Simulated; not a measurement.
Reactions of C3H10N2 (`CC(N)CN`).

Program: an electronic-structure code. Geometries: PBE0-D4/def2-TZVP. ΔE: electronic, gas phase. CCSD(T)/CBS adds triple-zeta CCSD(T) − MP2 to the extrapolated MP2 energy (def2 sets, frozen cores). This one scheme is used for every species. Functionals use def2-TZVPP. Each species was taken in one conformer, which may not be the lowest.

```tsv
reaction	PBE0-D4 (kJ/mol)	ωB97M-V (kJ/mol)	CCSD(T)/CBS(def2) (kJ/mol)
`CC(N)CN` + `C#CNC` → `C#CN(C)CN` + `CCN`	11	13	13
`CC(N)CN` + BH₃ → `BCC(C)N` + NH₃	-80	-78	-79
`CC(N)CN` + `FCS` → `NCSCF` + `CCN`	18	21	21
`CC(N)CN` + `C=COCO` → `C=COCOC` + `NCCN`	53	52	54
`CC(N)CN` + CH₃SH → `CSC(C)N` + CH₃NH₂	2	6	4
`CC(N)CN` + `c1cc[nH]c1` → `Cn1cccc1` + `NCCN`	30	33	33
```

Largest T1 diagnostic: 0.012, for `C=COCO`.

Wall-clock times of runs on species here: PBE0-D4/def2-TZVP vibrational analysis (11 runs), 3.5 s to 3.4 min each. They ran on 2 to 4 threads of various AMD EPYC, Arm Neoverse and Intel Xeon processors (where recorded). Some shared hosts; development build.
